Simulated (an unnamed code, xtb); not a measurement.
## Isomers of C2H9NOSi3 in order of energy

8 gas-phase structures of C2H9NOSi3, from a drawn sample of its isomers (lower ones may exist). Each was relaxed with GFN2-xTB; where two conformers were screened, the lower at r2SCAN-D4/def2-SVP is listed:

A. `N[Si@@H](C#C[SiH3])O[SiH3]`, a singlet
B. `N#C[C@H]([SiH3])[SiH2]O[SiH3]`, a singlet
C. `C#C[Si@@H](O[SiH3])[SiH2]N`, a singlet
D. `N#C[SiH2]C[SiH2]O[SiH3]`, a singlet
E. `N#CC[SiH2][SiH2]O[SiH3]`, a singlet
F. `C[Si@@H](O[SiH3])[SiH2]C#N`, a singlet
G. `N#C[Si@@H](C[SiH3])O[SiH3]`, a singlet
H. `O=CN1[SiH2]C[SiH2][SiH2]1`, a singlet

Question: Estimate their order in r2SCAN-D4/def2-SVP energy at these geometries, lowest first.

Answer: Calculated order at r2SCAN-D4/def2-SVP: G (0.0), D (0.6), H (1.5), F (4.8), A (11.3), B (12.0), E (17.6), C (31.3) kcal/mol. Less than 1 kcal/mol parts G and D; D and H; A and B, so the order within those pairs means little.

Energies above the lowest of each column, in kcal/mol; the last columns are at B3LYP/def2-SVP geometries and were run for some of them only (a dash: not run or not comparable):

```json
{"structure": "G", "GFN2-xTB": "13.9", "HF/STO-3G": "6.0", "r2SCAN-D4/def2-SVP": "0.0", "B3LYP/def2-SVP": "0.0", "CCSD(T)/def2-SVP + ΔMP2/def2-TZVPP": "0.0"}
{"structure": "D", "GFN2-xTB": "12.5", "HF/STO-3G": "10.0", "r2SCAN-D4/def2-SVP": "0.6", "B3LYP/def2-SVP": "1.1", "CCSD(T)/def2-SVP + ΔMP2/def2-TZVPP": "0.9"}
{"structure": "H", "GFN2-xTB": "21.9", "HF/STO-3G": "0.0", "r2SCAN-D4/def2-SVP": "1.5", "B3LYP/def2-SVP": "9.6", "CCSD(T)/def2-SVP + ΔMP2/def2-TZVPP": "19.3"}
{"structure": "F", "GFN2-xTB": "18.0", "HF/STO-3G": "6.6", "r2SCAN-D4/def2-SVP": "4.8", "B3LYP/def2-SVP": "2.7", "CCSD(T)/def2-SVP + ΔMP2/def2-TZVPP": "4.7"}
{"structure": "A", "GFN2-xTB": "12.4", "HF/STO-3G": "42.8", "r2SCAN-D4/def2-SVP": "11.3", "B3LYP/def2-SVP": "11.0", "CCSD(T)/def2-SVP + ΔMP2/def2-TZVPP": "9.1"}
{"structure": "B", "GFN2-xTB": "0.0", "HF/STO-3G": "24.2", "r2SCAN-D4/def2-SVP": "12.0", "B3LYP/def2-SVP": "11.9", "CCSD(T)/def2-SVP + ΔMP2/def2-TZVPP": "–"}
{"structure": "E", "GFN2-xTB": "7.4", "HF/STO-3G": "28.7", "r2SCAN-D4/def2-SVP": "17.6", "B3LYP/def2-SVP": "–", "CCSD(T)/def2-SVP + ΔMP2/def2-TZVPP": "–"}
{"structure": "C", "GFN2-xTB": "23.4", "HF/STO-3G": "61.4", "r2SCAN-D4/def2-SVP": "31.3", "B3LYP/def2-SVP": "–", "CCSD(T)/def2-SVP + ΔMP2/def2-TZVPP": "–"}
```

CCSD(T)/def2-SVP + ΔMP2/def2-TZVPP puts G lowest of those it was run on, with D within 1 kcal/mol; GFN2-xTB picks B, HF/STO-3G picks H. CCSD(T)/def2-SVP + ΔMP2/def2-TZVPP orders those it was run on as G (0.0), D (0.9), F (4.7), A (9.1), H (19.3) kcal/mol. Less than 1 kcal/mol parts G and D, so the order within that pair means little. Flexible structures stand in one conformer each, not always the lowest. A keeps a small imaginary mode. Frequencies (GFN2-xTB) were run for A, D, F, G, H alone. The ΔMP2 step shifts differences by up to 12.0 kcal/mol, which makes them less sure. ΔMP2 is the change of the MP2 energy from the smaller to the larger basis.

Over these structures GFN2-xTB departs from r2SCAN-D4/def2-SVP by 11.0 kcal/mol on average once a common shift is removed. The r2SCAN-D4/def2-SVP energy: about 2.8 s on a shared host (unnamed code).

Hardware for the timed runs behind this: 4 threads of Arm Neoverse V1. The machines were shared with other jobs. The unnamed code was a development build.
